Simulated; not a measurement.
Lv2+, configuration [Rn] 5f14 6d10 7s1 7p3 (not the ground configuration).

All-electron calculation, scalar-relativistic Kohn-Sham, PBEsol, spin-polarised, spherical densities, finite nucleus; open shells are filled with parallel spins first (spin-orbit coupling, left out, can overturn this in heavy ions); Fermi nuclear charge, rms radius 6.12 fm (estimated from 0.836 A^(1/3) + 0.57 fm). Program: a radial shooting solver on a logarithmic mesh with Libxc functionals.

Energy parts (eV):
total: -1404986.13
kinetic: 1923385.58
electron-nucleus: -3799295.11
Hartree: 490493.24
exchange-correlation: -19569.84

Orbitals (lengths in bohr, moments of r in powers of bohr; <r^-3> diverges for s and p1/2):
orbital	occ.	eigenvalue (eV)	<r^-3>
1s up	1	-211949.7	-
1s down	1	-211949.6	-
2s up	1	-43968.77	-
2s down	1	-43968.73	-
2p up	3	-32131.35	138300
2p down	3	-32131.31	138300
3s up	1	-11910.36	-
3s down	1	-11910.32	-
3p up	3	-8769.201	36970
3p down	3	-8769.160	36970
3d up	5	-7004.739	3062
3d down	5	-7004.702	3062
4s up	1	-3485.766	-
4s down	1	-3485.712	-
4p up	3	-2471.222	10900
4p down	3	-2471.164	10900
4d up	5	-1801.325	855.8
4d down	5	-1801.264	855.8
4f up	7	-1198.379	200.9
4f down	7	-1198.322	200.9
5s up	1	-958.1107	-
5s down	1	-958.0178	-
5p up	3	-616.8234	3209
5p down	3	-616.7270	3210
5d up	5	-369.1947	225.4
5d down	5	-369.0723	225.4
6s up	1	-210.4929	-
6s down	1	-210.2686	-
5f up	7	-145.2032	40.62
5f down	7	-145.0473	40.64
6p up	3	-113.7882	710.4
6p down	3	-113.4791	713.1
6d up	5	-45.6618	33.83
6d down	5	-44.6953	35.01
7s up	1	-40.2825	-
7s down	0	-37.9969	-
7p up	3	-21.7454	95.74
7p down	0	-18.8859	95.29

The highest occupied level is 7p up at -21.745 eV. The configuration is held as typed, so some empty levels lie below it. The electron density at the nucleus is 5.906e+07 e/bohr^3 (large components only). The spin density at the nucleus is 4270 e/bohr^3 (1s 5, 2s 8, 3s 4, 4s 0, 5s 3, 6s -1, 7s 4251). Summed over all electrons, <r^2> = 71.77 bohr^2, which gives a Langevin (diamagnetic) susceptibility term of -56.8 x 10^-6 cm^3/mol. Spin moment in Bohr magnetons: 4.

Timing: the run behind this took 0.34 s on one thread (processor not recorded).
